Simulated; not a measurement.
Reactions of `BCB`.

Isolated molecules relaxed with PBE0-D4/def2-TZVP; ΔE leaves out vibrations. CCSD(T)/CBS is the MP2 limit (def2-TZVPP, def2-QZVPP) plus CCSD(T) − MP2 in def2-TZVPP, frozen cores. This one scheme is used for every species. DFT in def2-TZVPP. B3LYP here is the variant with VWN-RPA as its local correlation; programs differ in this. Triplets are unrestricted, without spin–orbit coupling. Elements past krypton have def2 core potentials. For As, Te outer-core shells are correlated without core-valence functions, which leaves a few kJ/mol of doubt a bond. Scalar relativity is left out up to krypton. One conformer a species, not always the lowest. Close contacts that the SMILES don't draw, and that count in the energies: O···B 1.66 Å in `BC(O)O`; B···O 1.72 Å in `BOC(B)O`.

```tsv
reaction	ωB97M-V (kJ/mol)	B3LYP-D4 (kJ/mol)	CCSD(T)/CBS(def2) (kJ/mol)
`BCB` + H₂ → BH₃ + `BC`	5	3	5
`BCB` + `[AsH3]` → `B[AsH2]` + `BC`	0	-3	-7
`BCB` + `CN[SiH2]F` → `BN(C)[SiH2]F` + `BC`	-119	-121	-120
`BCB` + `NC[TeH]` → `BNC[TeH]` + `BC`	-143	-149	-143
`BCB` + `C#CC` → `BCC#C` + `BC`	18	17	18
`BCB` + `BC(O)O` → `BOC(B)O` + `BC`	-103	-110	-103
`BCB` → `BB` + `[CH2]` (triplet)	508	492	505
```

Largest T1 diagnostic: 0.014, for `BOC(B)O`.

Wall-clock times of runs on species here (2 to 12 atoms): PBE0-D4/def2-TZVPP single point (16 runs), 0.05 to 3.2 s each; PBE0-D4/def2-TZVP vibrational analysis (14 runs), 0.15 s to 3.2 min each. They ran on 2 to 4 threads of various AMD EPYC, Arm Neoverse and Intel Xeon processors (where recorded). Some hosts were shared with other jobs. The program was a development build.
